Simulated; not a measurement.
All-electron atom: Ds104+ in [He] 2s2 2p2.

Calculated with a radial shooting solver on a logarithmic mesh with Libxc functionals: Dirac Kohn-Sham, PBE, spin-unpolarised, spherical densities, finite nucleus; open shells fill j = l - 1/2 first; Fermi nuclear charge, rms radius 6.05 fm (estimated from 0.836 A^(1/3) + 0.57 fm).

Energy parts (hartree):
| part | energy |
|---|---|
| total | -22509.6704 |
| kinetic | 37492.9157 |
| electron-nucleus | -60522.9968 |
| Hartree | 703.2488 |
| exchange-correlation | -182.8381 |

Orbitals (lengths in bohr, moments of r in powers of bohr; <r^-3> diverges for s and p1/2):
orbital  occ.  eigenvalue (hartree)  <1/r>       <r^4>  <r^-3>
1s1/2       2             -7251.515  177.8   6.940e-08       -
2s1/2       2             -1847.550  48.58   7.655e-06       -
2p1/2       2             -1829.261  49.05   3.924e-06       -
2p3/2       0             -1446.962  29.03  0.00001067   74560
3s1/2       0             -762.4093  18.82   0.0002075       -
3p1/2       0             -756.7040  18.92   0.0001583       -
3p3/2       0             -645.0072  13.12   0.0003045   25070

The highest occupied level is 2p1/2 at -49777 eV. Summed over all electrons, <r^2> = 0.006995 bohr^2, which gives a Langevin (diamagnetic) susceptibility term of -0.00554 x 10^-6 cm^3/mol. The density falls to 0.001 e/bohr^3 at r = 0.19 bohr. The electron density at the nucleus is 2.757e+07 e/bohr^3.

Run on one thread of a shared host, so times are rough (Arm Neoverse N1): 0.06 s of CPU time, 0.06 s wall, 12 iterations on 2189 mesh points.
